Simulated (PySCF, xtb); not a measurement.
C4H5, SMILES C=[C]C=C (connectivity only; charge and spin as stated), charge +1, multiplicity 1.

Geometry optimised at PBE0-D3(BJ)/def2-SVP. The spin state was assumed, not searched. The isomer is the one that the SMILES or the coordinates give; other isomers of the formula were not compared. One conformer was computed; it need not be the lowest.

These are PySCF with C-PCM-B3LYP/def2-SVP values and carry that method's errors.

The values are the electrostatic part of the solvation free energy, E(continuum) − E(gas) at the gas-phase geometry, in a cavity of scaled van der Waals radii (PySCF's table); cavitation and dispersion terms are not included. In vacuum the orbital gap is 4.59 eV.

Computed values in water (ε = 78.36), 1-octanol (ε = 9.86), cyclohexanone (ε = 15.62):
| solvent | ε | ΔG(elec) (kcal/mol) | gap (eV) |
|---|---|---|---|
| water | 78.36 | -58.4 | 4.64 |
| 1-octanol | 9.86 | -53.1 | 4.63 |
| cyclohexanone | 15.62 | -55.3 | 4.64 |

For comparison, GFN2-xTB/ALPB(water) (xtb, at the GFN2-xTB geometry, all terms of that model) gives -59.7 kcal/mol.
